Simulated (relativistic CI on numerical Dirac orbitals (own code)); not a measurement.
Computed by Dirac-Coulomb-Breit CI, KLI orbitals optimised for each configuration, model QED (radiative potential, 1s self-energy scaled to tabulated hydrogen-like ionisation energies), unscaled Slater integrals (own radial code, finite nucleus).

CI space (outside the closed core [Ar]): 3d10 4s2, 3d10 4s 4p, 3d10 4p2, 3d10 4s 4d, 3d10 4s 4f, 3d10 4d2, 3d10 4p 4d, 3d10 4f2, 3d10 4p 4f, 3d10 4d 4f, 3d10 4s 5s, 3d10 4s 5p, 3d10 4s 5d, 3d10 4s 5f, 3d10 4s 5g, 3d10 4s 6s, 3d10 4s 6p, 3d10 4s 6d, 3d9 4s2 4p, 3d10 4s 6f, 3d10 4s 7s, 3d9 4s2 4d, 3d9 4s2 4f, 3d9 4s2 5s, 3d9 4s2 5p, 3d9 4s2 5d. Double excitations out of closed p, d and f shells are left out; levels of such configurations are missing from the list, as are those of other unlisted configurations, and high levels can miss mixing partners. These lack a partner that the ground configuration has and come out too high: 3d9 4s2 4p, 3d9 4s2 4d, 3d9 4s2 4f, 3d9 4s2 5s, 3d9 4s2 5p.

At this charge energies of transitions that change n are usually good to better than 1 %, and those within a shell (Δn = 0) to a few per cent.

Outline of the computed level scheme of Md LXXII. Lowest level of each configuration: 3d10 4s2 1S_0 at 0.00 eV; 3d10 4s 4p 3P°_0 at 156.21 eV; 3d10 4p2 3P_0 at 354.50 eV; 3d10 4s 4d 3D_1 at 950.00 eV; 3d10 4p 4d 3F°_2 at 1114.06 eV; 3d10 4s 4f 3F°_2 at 1317.22 eV; 3d10 4p 4f 3G_3 at 1488.95 eV; 3d10 4d2 3F_2 at 1911.43 eV.

Some strong electric-dipole decays among the lowest 45 levels: 3d10 4d2 3P_0 → 3d10 4p 4d 3D°_1 (2.0e+13 s⁻¹); 3d10 4p2 1S_0 → 3d10 4s 4p 1P°_1 (1.6e+13 s⁻¹); 3d10 4p 4d 3D°_1 → 3d10 4p2 3P_0 (1.4e+13 s⁻¹); 3d10 4s 4d 3D_2 → 3d10 4s 4p 3P°_1 (1.4e+13 s⁻¹); 3d10 4p 4d 3F°_3 → 3d10 4s 4d 3D_2 (1.1e+13 s⁻¹); 3d10 4s 4p 1P°_1 → 3d10 4s2 1S_0 (1.1e+13 s⁻¹); 3d10 4d2 3F_2 → 3d10 4p 4d 3F°_2 (1.0e+13 s⁻¹); 3d10 4d2 3P_1 → 3d10 4p 4d 3P°_2 (1.0e+13 s⁻¹).

LS names give the leading component of a level, which can be under half, so a name can repeat, a term be missing and a line seem to break the LS rules.

The run behind this took 1.6 s of wall time on one thread of AMD EPYC 9R45 (Zen 5). The host was shared with other jobs.
